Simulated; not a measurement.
Input:

Input:
```yaml
crystal:
  periodic: [false, false, false]
  atoms:
    - {symbol: Ge, position_ang: [-0.00342464, 0.00287605, 0.01361687]}
    - {symbol: H, position_ang: [-0.35019857, -0.98894785, -1.10296925]}
    - {symbol: H, position_ang: [0.29557155, -0.98761401, 1.14551651]}
    - {symbol: H, position_ang: [-0.84959579, 1.02080817, 0.78721086]}
    - {symbol: H, position_ang: [0.89110638, 0.96678046, -0.77507506]}
basis:
  gaussian:
    orbitals: def2-TZVP
hamiltonian:
  xc: b3lyp
  dispersion: d3bj
total_charge: 1
magnetization: {spin_polarized: true, initial_magnetization: 1}
relax: {f_tol: 0.002, max_steps: 150}
```

### Question
What final total energy does it print?

### Answer
-2079.06299 Eh (B3LYP-D3(BJ)/def2-TZVP). This is the energy of a rearranged structure: during the relaxation the doublet GeH4+ turns into a complex of GeH2+ with a side-on H2 molecule. The basis has 72 functions.
